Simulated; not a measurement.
Isolated molecules relaxed with PBE0-D4/def2-TZVP; ΔE leaves out vibrations. CBS: MP2 limit from def2 TZ/QZ plus the TZ coupled-cluster correction, frozen cores. This one scheme is used for every species. Scalar relativity is left out up to krypton. One conformer a species, not always the lowest.

`C[BH][ZnH]` + `OC(F)F` → `FC(F)[O][ZnH]` + `BC`  (cleavage of the Zn–B bond)

```json
{"species": "`C[BH][ZnH]`", "CCSD(T)/CBS(def2) energy (Eh)": "-1844.18606"}
{"species": "`OC(F)F`", "CCSD(T)/CBS(def2) energy (Eh)": "-314.01610"}
{"species": "`FC(F)[O][ZnH]`", "CCSD(T)/CBS(def2) energy (Eh)": "-2092.41029"}
{"species": "`BC`", "CCSD(T)/CBS(def2) energy (Eh)": "-65.83255"}
```

**Question.** Work out ΔE.

**Answer.** ΔE = (-2092.41029) + (-65.83255) − (-1844.18606) − (-314.01610) = -0.04068 Eh = -106.8 kJ/mol.

Largest T1 diagnostic among the species: 0.015.

From BLYP to BHLYP (50 % exact exchange), in def2-TZVPP and without D4, ΔE moves by −9.1 kJ/mol. Leaving LDA and LC-ωPBE aside and taking each functional with its dispersion term where it has one, the values, not all of them listed here, spread over 20.7 kJ/mol, from BHLYP-D4 to PBE-D4.

Wall times of runs on species here (6 to 8 atoms): PBE-D4/def2-TZVPP single point (4 runs), 1.4 to 3.4 s each; PBE0-D4/def2-TZVP vibrational analysis (4 runs), 38 s to 2.5 min each. They ran on 2 to 4 threads of Arm Neoverse N1 or Arm Neoverse V1 (where recorded). Some hosts were shared with other jobs. The program was a development build.
